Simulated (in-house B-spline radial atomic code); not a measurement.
Ionisation energies along the 86-electron series, configuration [Xe] 4f14 5d10 5f6 6s2, as differences of self-consistent energies. Dirac energy differences include first-order Breit, QED and recoil terms. NIST's values go from ground level to ground level; the uncertainty of those that are theory runs from under 0.1 % in few-electron ions to several per cent in heavy many-electron ones. Computed with a B-spline radial code for spherical atoms: Dirac-Hartree-Fock, average of the configuration, finite nuclei.

For ions that NIST doesn't list, the configuration is carried over from the isoelectronic series.

| ion | configuration after | ionisation energy (eV) | IE/(q+1)² (eV) | Breit and QED recoil part (eV) |
| --- | --- | --- | --- | --- |
| Rg25+ | [Xe] 4f14 5d10 5f5 6s2 | 648.3 | 0.95907 | 0.10663 |
| Cn26+ | [Xe] 4f14 5d10 5f5 6s2 | 691.2 | 0.94817 | 0.09818 |
| Fl28+ | [Xe] 4f14 5d10 5f5 6s2 | 780.4 | 0.92796 | 0.077608 |
| Mc29+ | [Xe] 4f14 5d10 5f5 6s2 | ? | ? | ? |
| Lv30+ | [Xe] 4f14 5d10 5f5 6s2 | 874.1 | 0.90962 | 0.051825 |
| Ts31+ | [Xe] 4f14 5d10 5f5 6s2 | ? | ? | ? |
| Og32+ | [Xe] 4f14 5d10 5f5 6s2 | 972.4 | 0.8929 | 0.020415 |

(1) Fill in the row of Mc29+.

(2) Fill in the row of Ts31+.

## Answers

(1) ionisation energy (eV): 826.7; IE/(q+1)² (eV): 0.91858; Breit and QED recoil part (eV): 0.065405.

(2) ionisation energy (eV): 922.7; IE/(q+1)² (eV): 0.90107; Breit and QED recoil part (eV): 0.036852.

Cost: 14 timed runs behind this needed 0.88 to 2.9 s of wall time each (median 1.4 s), on one thread (processor not recorded).
